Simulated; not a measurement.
Reaction (atomization): `C=COCCCC` → 6 C• + 12 H• + O•

Program: an electronic-structure code. Geometries: PBE0-D4/def2-TZVP. ΔE: electronic, gas phase. CBS: MP2 limit from def2 TZ/QZ plus the TZ coupled-cluster correction, frozen cores. This one scheme is used for every species, atoms too. DFT in def2-TZVPP. B3LYP here is the variant with VWN-RPA as its local correlation; programs differ in this. Open shells (•) are unrestricted, without spin–orbit coupling. Spin–orbit coupling would lower the free atoms: a little for C, O. One conformer a species, not always the lowest.

```csv
level,ΔE (kJ/mol),difference from CCSD(T)/CBS
B3LYP-D4,7703.2,12.9
B2PLYP,7625.2,-65.1
r2SCAN,7707.5,17.2
HF/def2-TZVPP,5722.6,-1967.7
MP2/def2-TZVPP,7620.9,-69.4
SCS-MP2/def2-TZVPP,7586.4,-103.9
CCSD/def2-TZVPP,7418.9,-271.4
CCSD(T)/def2-TZVPP,7522.5,-167.8
HF/def2-QZVPP,5729.0,-1961.3
MP2/CBS(def2),7788.7,98.4
CCSD(T)/CBS,7690.3,0
```

Largest T1 diagnostic among the species: 0.011.

From PBE to PBE0 (25 % exact exchange), in def2-TZVPP and without D4, ΔE moves by −112.7 kJ/mol: exact exchange takes away binding that semilocal exchange gives to molecules. In def2-TZVPP, CCSD(T) changes the Hartree–Fock value by +1799.9 kJ/mol (the triples alone add +103.6 kJ/mol) and MP2 changes it by +1898.3 kJ/mol; breaking electron pairs costs correlation energy, which Hartree–Fock lacks.

For atomizations the MP2-based limit and the directly extrapolated one differ by several kJ/mol either way, and by 10 to 25 for some Ge, Se and Sn compounds, so smaller differences from it don't rank the levels.

Wall-clock times of runs on species here (19 atoms): B3LYP-D4/def2-TZVPP single point, 12 s; PBE0-D4/def2-TZVPP single point, 14 s; MP2/def2-QZVPP single point, 17 s; PBE0-D4/def2-TZVP relaxation, 37 s; CCSD(T)/def2-TZVPP single point, 41 s. They ran on one NVIDIA H100 GPU, with 2 threads of AMD EPYC 7R13. The hosts and some GPUs were shared, and the program was a development build.
